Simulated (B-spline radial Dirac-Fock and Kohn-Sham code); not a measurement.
**Elastic scattering of 363 eV positrons by atomic curium**

Method: relativistic (Dirac) partial waves in the static field of the Dirac-Fock atom, without polarisation or absorption potentials. Computed with a radial finite-basis atomic code.

The run's input, task.json:

```json
{"items": [{
  "Z": 96,
  "q": 0,
  "cfg": [[1, 0, 2], [2, 0, 2], [2, 1, 6], [3, 0, 2], [3, 1, 6], [3, 2, 10], [4, 0, 2], [4, 1, 6], [4, 2, 10], [4, 3, 14], [5, 0, 2], [5, 1, 6], [5, 2, 10], [5, 3, 7], [6, 0, 2], [6, 1, 6], [6, 2, 1], [7, 0, 2]],
  "A": 247,
  "rrms": 5.8153,
  "do": "elastic",
  "energies": [[363.0, 1]],
  "theta": [5, 10, 15, 20, 25, 30, 35, 40, 45, 50, 55, 60, 65, 70, 75, 80, 85, 90, 95, 100, 105, 110, 115, 120, 125, 130, 135, 140, 145, 150, 155, 160, 165, 170, 175]
}]}
```

Run with: `python xray2_run.py task.json out`

```
θ (°)  dσ/dΩ (Å²/sr)
    5           38.9
   10           12.2
   15           4.16
   20           1.84
   25          0.983
   30          0.611
   35          0.421
   40          0.307
   45          0.232
   50          0.180
   55          0.143
   60          0.116
   65         0.0965
   70         0.0813
   75         0.0695
   80         0.0602
   85         0.0527
   90         0.0467
   95         0.0417
  100         0.0376
  105         0.0343
  110         0.0314
  115         0.0290
  120         0.0270
  125         0.0253
  130         0.0239
  135         0.0227
  140         0.0216
  145         0.0208
  150         0.0201
  155         0.0195
  160         0.0190
  165         0.0187
  170         0.0184
  175         0.0183
```

The total elastic cross section is 5.55 Å², the first transport cross section 0.672 Å² and the second, weighted with (3/2) sin²θ, 1.19 Å². The mean deflection is ⟨1 − cos θ⟩ = 0.121, and 3.3 % of the collisions scatter beyond 90°.
